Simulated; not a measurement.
Results of a calculation; reference values are marked as such.
Species: Cs V. Configuration: [Kr] 4d9.75 5s2 5p3 4f0.25 (fractional occupations, a model configuration). Code: a radial shooting solver on a logarithmic mesh with Libxc functionals. Model: Dirac Kohn-Sham, exchange-only B88, spin-unpolarised, spherical densities, point nucleus; open shells fill j = l - 1/2 first.

Spin-orbit splittings of the eigenvalues, e(l+1/2) - e(l-1/2), with zeta = 2 splitting/(2l+1) and mean radii in bohr:

shell,occ.,splitting (eV),zeta (eV),<r> j=l-1/2,<r> j=l+1/2
2p,6,352.5,235.0,0.09401,0.09991
3p,6,67.56,45.04,0.2887,0.3004
3d,10,14.35,5.740,0.2713,0.2750
4p,6,13.87,9.248,0.7190,0.7463
4d,9.75,2.320,0.9279,0.8248,0.8348
4f,0.25,0.1620,0.04628,1.370,1.379
5p,3,2.170,1.447,1.815,1.878
5d,0,0.2710,0.1084,2.424,2.446
6p,0,0.5800,0.3867,3.818,3.916

Cost: the run behind this took 0.22 s of wall time on one thread (processor not recorded).
